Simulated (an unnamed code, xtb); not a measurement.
**Ranking isomers of C5H6F3P**

9 gas-phase structures of C5H6F3P, from a drawn sample of its isomers (lower ones may exist). Each was relaxed with GFN2-xTB; where two conformers were screened, the lower at r2SCAN-D4/def2-SVP is listed:

A. `C[C@@H]1CP1C(F)=C(F)F`, a singlet
B. `C=C(C)/P=C\C(F)(F)F`, a singlet
C. `FC(F)(F)P1CC=CC1`, a singlet
D. `C=C[C@@H]1P[C@@H]1C(F)(F)F`, a singlet
E. `FC(F)=C(F)P1CCC1`, a singlet
F. `CC#CPCC(F)(F)F`, a singlet
G. `C/C=C/P=C/C(F)(F)F`, a singlet
H. `CC#CP(C)C(F)(F)F`, a singlet
I. `CC(C)=C=PC(F)(F)F`, a singlet

Q: Which do you expect lowest at r2SCAN-D4/def2-SVP, and how would the others follow?

A: Calculated order at r2SCAN-D4/def2-SVP: C (0.0), D (14.8), G (15.2), B (20.4), F (25.0), I (26.6), H (28.7), A (35.2), E (37.3) kcal/mol. Less than 1 kcal/mol parts D and G, so the order within that pair means little.

Energies above the lowest of each column, in kcal/mol; the last columns are at PBE0-D3(BJ)/def2-SVP geometries and were run for some of them only (a dash: not run or not comparable):

```tsv
structure	GFN2-xTB	HF/STO-3G	r2SCAN-D4/def2-SVP	PBE0-D3(BJ)/def2-SVP	CCSD(T)/def2-SVP + ΔMP2/def2-TZVPP
C	0.0	0.0	0.0	0.0	0.0
D	20.2	46.4	14.8	15.2	16.6
G	22.4	53.3	15.2	17.8	14.1
B	29.5	62.4	20.4	–	–
F	25.6	39.7	25.0	–	–
I	28.9	54.6	26.6	–	–
H	27.0	35.3	28.7	–	–
A	28.5	42.9	35.2	–	–
E	24.0	26.2	37.3	–	–
```

Every level run on C puts it lowest or level with the lowest. CCSD(T)/def2-SVP + ΔMP2/def2-TZVPP orders those it was run on as C (0.0), G (14.1), D (16.6) kcal/mol. Flexible structures stand in one conformer each, not always the lowest. Frequencies (GFN2-xTB) were run for C, D, G alone. The ΔMP2 step shifts differences by up to 4.1 kcal/mol, which makes them less sure. ΔMP2 is the change of the MP2 energy from the smaller to the larger basis.

Over these structures GFN2-xTB departs from r2SCAN-D4/def2-SVP by 5.1 kcal/mol on average once a common shift is removed. The r2SCAN-D4/def2-SVP energy: about 2 s on a shared host (unnamed code).

Hardware for the timed runs behind this: 4 threads of Arm Neoverse V2. The machines were shared with other jobs. The unnamed code was a development build.
